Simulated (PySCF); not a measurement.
hydrogen sulfate (HO₄S), SMILES O=S(=O)([O-])O, charge -1. Atoms are numbered in the order given.

```xyz
6

O      1.3029    -0.8241     0.0000
S     -0.1409     0.0563     0.0000
O      0.3645     1.4529     0.0000
O     -0.8159    -0.3626    -1.2401
O     -0.8159    -0.3626     1.2401
H      1.9701    -0.1289     0.0000
```
Charge -1, spin multiplicity 1.

Coordinates come from a PBE0-D3(BJ)/def2-SVPD optimisation. Other conformers were not sampled.

All values below come from r2SCAN/def2-SVPD (PySCF).

ESP charges are fitted to the potential on shells at 1.4 to 2.0 van der Waals radii. Atomic charges (e):

| atom | meta-Löwdin | ESP fit | IAO |
|---|---|---|---|
| O1 | -0.74 | -0.62 | [?] |
| S2 | 2.06 | 1.13 | [?] |
| O3 | -0.91 | -0.66 | [?] |
| O4 | -0.87 | -0.61 | [?] |
| O5 | -0.87 | -0.61 | [?] |
| H6 | 0.33 | 0.37 | [?] |

Question: Some entries are withheld; supply them. (An estimate is asked for; the answer gives what the named calculation found.)

Answer: 
- O1, IAO: -0.79
- S2, IAO: 2.25
- O3, IAO: -0.96
- O4, IAO: -0.93
- O5, IAO: -0.93
- H6, IAO: 0.36
